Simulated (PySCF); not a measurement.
# Core-level binding energies of `C=C1C[C@H]1Br`

Species: C4H5Br.
SMILES with atom numbers: `[CH2:1]=[C:2]1[CH2:3][C@H:4]1[Br:5]`

Geometry (PBE0-D3(BJ)/def2-SVP, Å), atoms numbered from 1 in this order:
```xyz
10
C4H5Br angstrom
C      2.323    0.133   -0.081
C      1.078   -0.157   -0.423
C     -0.010   -1.134   -0.533
C     -0.204    0.323   -0.915
Br    -1.291    1.469    0.173
H      2.697    1.158   -0.149
H      3.004   -0.639    0.287
H     -0.007   -1.871   -1.344
H     -0.482   -1.481    0.394
H     -0.320    0.575   -1.974
```

Theory: delta-SCF UKS SCAN, pcX-2 on the ionised atom, pcseg-1 elsewhere, spin-free X2C (PySCF 2.14.0). Binding energies are ΔSCF values: E(core-ionised, relaxed orbitals) − E(ground state) at a fixed geometry, referred to the vacuum level.

Q: List the computed XPS lines with their assignment.

A: 
```tsv
atom(s)	bonded to	level	binding energy (eV)	above the level's lowest (eV)	count
C1	C (double bond) and 2 H	C 1s	290.52	0.00	1
C2	C (double bond) and 2 C	C 1s	290.95	+0.43	1
C3	2 C and 2 H	C 1s	291.13	+0.61	1
C4	Br, 2 C and H	C 1s	291.93	+1.41	1
```

Lowest listed C 1s: C1, bonded to C (double bond) and 2 H. Highest, 1.41 eV above it: C4, bonded to Br, 2 C and H. Summing the Pauling electronegativity differences to the bonded atoms, each weighted by its formal bond order, gives -0.70 for the lowest site and +0.06 for the highest; no listed site has a larger sum than the highest.

Q: Give the binding energy of C 1s of C1 in hartree and in kJ/mol.

A: 290.52 eV = 10.6764 Eh = 28031 kJ/mol.

Q: What is the longest wavelength that can ionise C 1s of C1 vertically?

A: λ = hc/E = 12398.42 eV Å / 290.52 eV = 42.677 Å.

No level of bromine is listed. Isolated species at its PBE0-D3(BJ)/def2-SVP geometry, gas phase.

The run took 58 s of wall time on Arm Neoverse N1, one thread, no GPU (shared host).
